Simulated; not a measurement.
Task: Isoelectronic series with 29 electrons, each ion in its NIST ground configuration. Method: Dirac Kohn-Sham, PBE, spin-unpolarised, spherical densities, finite nucleus; Fermi nuclear charge, rms radius of each element as measured or else 0.836 A^(1/3) + 0.57 fm; computed with a radial shooting solver on a logarithmic mesh with Libxc functionals. Total energies (hartree) and orbital eigenvalues (eV):

ion,configuration,E (hartree),4s1/2,3d5/2,3d3/2
Cu,[Ar] 3d10 4s1,-1654.89433,-4.6100,-4.9326,-5.2025
Rb8+,[Ar] 3d10 4s1,-2962.77069,-142.8359,-234.3210,-235.9172
Rh16+,[Ar] 3d10 4s1,-4689.53768,-404.8711,-675.4189,-680.5675
I24+,[Ar] 3d10 4s1,-6849.96004,-786.6368,-1313.465,-1326.055
Pm32+,[Ar] 3d10 4s1,-9465.6742,-1291.880,-2146.107,-2172.181
Tm40+,[Ar] 3d10 4s1,-12565.6772,-1927.114,-3172.792,-3221.067
Ir48+,[Ar] 3d10 4s1,-16188.6790,-2701.541,-4393.600,-4476.036
Np64+,[Ar] 3d10 4s1,-25231.0964,-4722.880,-7419.353,-7622.057
Md72+,[Ar] 3d10 4s1,-30822.8289,-6010.970,-9225.500,-9524.063
Mt80+,[Ar] 3d10 4s1,-37309.7933,-7526.148,-11227.97,-11653.96

Estimate the row of At56+ ([Ar] 3d10 4s1).

Result: E (hartree) -20386.7697; 4s1/2 -3627.739; 3d5/2 -5808.930; 3d3/2 -5941.337.

Cost: 11 timed runs behind this took 0.1 to 0.15 s of wall time each (median 0.12 s), on one thread (processor not recorded).
